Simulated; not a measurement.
Values are calculated unless marked as measured or tabulated.
Bi XII, 72 electrons, occupied as [Kr] 4d10 4f14 5s1 5p6 5d5 (not the ground configuration). Level of theory: scalar-relativistic Kohn-Sham, PBE, spin-polarised, spherical densities, finite nucleus; open shells are filled with parallel spins first (spin-orbit coupling, left out, can overturn this in heavy ions); Fermi nuclear charge, rms radius 5.5211 fm (a radial shooting solver on a logarithmic mesh with Libxc functionals).

X-ray form factor f0, the Fourier transform of the density (f0(0) = 72):

sin(theta)/lambda (1/angstrom)  f0 (electrons)
0.05                                    71.643
0.1                                     70.599
0.15                                    68.936
0.2                                     66.763
0.25                                    64.207
0.3                                     61.403
0.4                                     55.537
0.5                                     49.925
0.6                                     44.938
0.8                                     36.917
1                                       30.744
1.25                                    24.722
1.5                                     20.344
2                                       15.429

Time and hardware: the calculation behind this needed 0.19 s on one thread (processor not recorded).
